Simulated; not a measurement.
All-electron atom: Cf XVI in [Hg] 5f3. Calculated with a radial shooting solver on a logarithmic mesh with Libxc functionals: scalar-relativistic Kohn-Sham, PBE, spin-polarised, spherical densities, finite nucleus; open shells are filled with parallel spins first (spin-orbit coupling, left out, can overturn this in heavy ions); Fermi nuclear charge, rms radius 5.84 fm (estimated from 0.836 A^(1/3) + 0.57 fm).

Unscreened Slater integrals over Kohn-Sham orbitals (hartree). They are taken over the spin-up orbitals.

integral,value
"F0(5f,5f)",1.0180
"F2(5f,5f)",0.53150
"F4(5f,5f)",0.35846
"F6(5f,5f)",0.26785
"F0(5f,6s)",0.87743
"G3(5f,6s)",0.23501
"F0(5f,5d)",1.1007
"F2(5f,5d)",0.56498
"F4(5f,5d)",0.37920
"G1(5f,5d)",0.69729
"G3(5f,5d)",0.44065
"G5(5f,5d)",0.31861
"F0(5f,5p)",1.1487
"F2(5f,5p)",0.56330
"G2(5f,5p)",0.49889
"G4(5f,5p)",0.34379
"F0(6s,6s)",0.80062
"F0(6s,5d)",0.92161
"G2(6s,5d)",0.16340
"F0(6s,5p)",0.94573
"G1(6s,5p)",0.097546
"F0(5d,5d)",1.2128
"F2(5d,5d)",0.64598
"F4(5d,5d)",0.44381
"F0(5d,5p)",1.2813
"F2(5d,5p)",0.67608
"G1(5d,5p)",0.84788
"G3(5d,5p)",0.53802
"F0(5p,5p)",1.3672
"F2(5p,5p)",0.73793

Derived for the open shells (J is the average intra-shell exchange parameter used in DFT+U). 5f: F4/F2 = 0.674, F6/F2 = 0.504, J = (286 F2 + 195 F4 + 250 F6)/6435 = 0.04489 hartree.

The run behind this took 0.32 s (wall time) on one thread (processor not recorded).
